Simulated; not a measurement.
C₃H₇FSi, SMILES `C=C[SiH](C)F`. The species carries charge 0 and has multiplicity 1.

Z-matrix (Å, degrees):
```
Si
C 1 1.851
F 1 1.607 2 109.2
C 1 1.855 2 112.7 3 -119.4
H 1 1.487 2 108.2 3 116.6
C 2 1.331 1 121.8 3 -118.3
H 2 1.089 1 120.0 3 63.2
H 4 1.093 1 110.9 2 177.9
H 4 1.093 1 111.0 2 57.7
H 4 1.093 1 110.4 2 -62.1
H 6 1.087 2 121.5 1 1.7
H 6 1.087 2 122.5 1 -178.3
```

Q: What are the harmonic wavenumbers in cm⁻¹ at PBE0-D4/def2-TZVP (finite differences of forces, unscaled)? (An estimate is asked.)

A: the program gave: 76, 151, 186, 208, 240, 351, 531, 636, 724, 749, 771, 829, 895, 913, 1012, 1021, 1047, 1279, 1293, 1443, 1445, 1447, 1671, 2214, 3050, 3128, 3135, 3138, 3140, 3212.

Q: Is this a minimum?

A: Yes, all 30 modes are real.

Q: Give the ideal-gas thermochemistry at 298.15 K and 1 bar (rigid rotor, harmonic oscillator; point group C1, symmetry number 1).

A: Zero-point energy 238.9 kJ/mol; H(298) − E = 260.2 kJ/mol; entropy 345.6 J/(mol·K), of which translation 165.0, rotation 111.6, vibration 69.0; G(298) − E = 157.2 kJ/mol. Modes under 100 cm⁻¹ are hindered rotations or soft bends, so the harmonic entropy is rough.

Wall times of runs on this molecule (12 atoms): PBE0-D4/def2-TZVP relaxation, 44 s; PBE0-D4/def2-TZVP vibrational analysis, 3.5 min. They ran on 4 threads of Intel Xeon Platinum 8259CL. The hosts were shared with other jobs. The program was a development build.
